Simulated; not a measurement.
The numbers below are computed, except where a source is named.
Ionisation ladder of lanthanum, from La22+ to La43+. Each ion is in the ground configuration listed by NIST, and IE = E(next ion) - E(this ion). Level of theory: scalar-relativistic Kohn-Sham, exchange-only LDA, spin-polarised, spherical densities, point nucleus; open shells are filled with parallel spins first (spin-orbit coupling, left out, can overturn this in heavy ions) (a radial shooting solver on a logarithmic mesh with Libxc functionals).

| species | configuration | IE, Delta-SCF (eV) | -e(HOMO) (eV) | HOMO | <r> HOMO (bohr) | IE, NIST (eV) | kind | error (eV) |
|---|---|---|---|---|---|---|---|---|
| La22+ | [Ar] 3d10 4s2 4p5 | 737.02 | 719.81 | 4p down | 0.620 | 731 | theory | +6.0 |
| La23+ | [Ar] 3d10 4s2 4p4 | 771.75 | 754.76 | 4p down | 0.615 | 770 | theory | +1.7 |
| La24+ | [Ar] 3d10 4s2 4p3 | 817.22 | 799.24 | 4p up | 0.609 | 806 | theory | +11.2 |
| La25+ | [Ar] 3d10 4s2 4p2 | 853.76 | 835.80 | 4p up | 0.603 | 865 | theory | -11.2 |
| La26+ | [Ar] 3d10 4s2 4p1 | 890.01 | 872.28 | 4p up | 0.598 | 906 | theory | -16.0 |
| La27+ | [Ar] 3d10 4s2 | 1000.5 | 983.33 | 4s | 0.579 | 995 | theory | +5.5 |
| La28+ | [Ar] 3d10 4s1 | 1042.3 | 1024.9 | 4s up | 0.575 | 1039.1 | semi-emp. | +3.2 |
| La29+ | [Ar] 3d10 | 1803.7 | 1761.4 | 3d | 0.252 | 1800 | theory | +3.7 |
| La30+ | [Ar] 3d9 | 1890.5 | 1847.6 | 3d down | 0.249 | 1884 | theory | +6.5 |
| La31+ | [Ar] 3d8 | 1978.5 | 1935.0 | 3d down | 0.246 | 1974 | theory | +4.5 |
| La32+ | [Ar] 3d7 | 2067.5 | 2023.5 | 3d down | 0.243 | 2069 | theory | -1.5 |
| La33+ | [Ar] 3d6 | 2157.5 | 2113.1 | 3d down | 0.241 | 2162 | theory | -4.5 |
| La34+ | [Ar] 3d5 | 2275.3 | 2228.9 | 3d up | 0.237 | 2259 | theory | +16.3 |
| La35+ | [Ar] 3d4 | 2370.2 | 2323.3 | 3d up | 0.235 | 2377 | theory | -6.8 |
| La36+ | [Ar] 3d3 | 2466.2 | 2418.8 | 3d up | 0.233 | 2473 | theory | -6.8 |
| La37+ | [Ar] 3d2 | 2563.3 | 2515.4 | 3d up | 0.230 | 2577 | theory | -13.7 |
| La38+ | [Ar] 3d1 | 2661.3 | 2613.0 | 3d up | 0.228 | 2674 | theory | -12.7 |
| La39+ | [Ar] | 2980.1 | 2937.8 | 3p | 0.255 | 2950 | theory | +30.1 |
| La40+ | [Ne] 3s2 3p5 | 3066.9 | 3024.8 | 3p down | 0.254 | 3036 | theory | +30.9 |
| La41+ | [Ne] 3s2 3p4 | 3152.5 | 3111.1 | 3p down | 0.252 | 3133 | theory | +19.5 |
| La42+ | [Ne] 3s2 3p3 | 3265.6 | 3221.8 | 3p up | 0.250 | 3222 | theory | +43.6 |
| La43+ | [Ne] 3s2 3p2 | 3355.2 | 3311.5 | 3p up | 0.249 | 3416 | theory | -60.8 |

Reference values: NIST Atomic Spectra Database (exp. = measured, semi-emp. = semi-empirical, theory = theoretical value adopted there). The ionisation energy per charge of the ion left behind rises most, in proportion, at La29+ ([Ar] 3d10), from 35.941 to 60.125 eV. Open shells are spherical and high-spin; term and fine-structure splittings are not resolved. Spin-orbit splitting is averaged out at the scalar-relativistic level.

Timing: 23 timed runs behind this needed 0.09 to 0.16 s of wall time each (median 0.12 s), on one thread (processor not recorded).
